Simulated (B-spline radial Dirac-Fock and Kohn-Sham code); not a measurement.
## Pu: eigenvalues, ΔSCF and the reference

System: the free plutonium atom in the configuration [Rn] 5f8 (an excited configuration).

The density-functional columns are spherical, spin-unpolarised Dirac-Kohn-Sham results without Breit or QED terms: −ε is minus the orbital energy of the initial state and ΔSCF the difference of two total energies. The reference in the last column comes from Dirac-Fock (average of configuration) total-energy differences with a finite nucleus, the Breit interaction including its frequency dependence, and self-energy and vacuum-polarisation corrections. All numbers are from a radial finite-basis atomic code, in eV; a selection of levels is shown. The Kohn-Sham columns are given as differences from the reference. For the 1s level of heavy atoms much of the gap between ΔSCF and the reference is the Breit and QED part, -794.2 eV here; for other levels the error of the functional can be larger.

| level | LDA −ε − DF | LDA ΔSCF − DF | Dirac-Fock |
| --- | --- | --- | --- |
| K (1s) | +2.6 | +793.8 | 121775.6 |
| L1 (2s) | -176.4 | -29.6 | 23107.0 |
| L2 (2p1/2) | -99.2 | +96.6 | 22260.3 |
| L3 (2p3/2) | -145.1 | +2.7 | 18049.8 |
| M1 (3s) | -108.8 | -69.7 | 5933.9 |
| M2 (3p1/2) | -83.2 | -39.9 | 5550.8 |
| M3 (3p3/2) | -85.4 | -49.8 | 4566.8 |
| M4 (3d3/2) | -60.4 | -15.6 | 3967.1 |
| M5 (3d5/2) | -63.5 | -21.3 | 3772.4 |
| N1 (4s) | -61.1 | -47.8 | 1559.6 |
| N2 (4p1/2) | -50.2 | -36.7 | 1385.2 |
| N3 (4p3/2) | -48.8 | -37.3 | 1123.7 |
| N4 (4d3/2) | -33.7 | -22.1 | 846.2 |
| N5 (4d5/2) | -33.5 | -22.4 | 798.4 |
| N6 (4f5/2) | -12.2 | -0.3 | 431.4 |
| N7 (4f7/2) | -12.6 | -0.9 | 419.2 |
| O1 (5s) | -17.7 | -14.1 | 350.3 |
| O2 (5p1/2) | -12.1 | -8.8 | 279.8 |
| O3 (5p3/2) | -13.3 | -10.7 | 217.4 |
| O4 (5d3/2) | -3.1 | -0.9 | 111.8 |
| O5 (5d5/2) | -3.1 | -1.1 | 102.4 |
| P1 (6s) | -1.6 | -0.1 | 48.96 |
| P2 (6p1/2) | +1.3 | +2.7 | 27.70 |
| P3 (6p3/2) | +1.1 | +2.6 | 18.37 |

Values without a named source are computed, but for edge energies of neutral atoms, which are taken from tables.
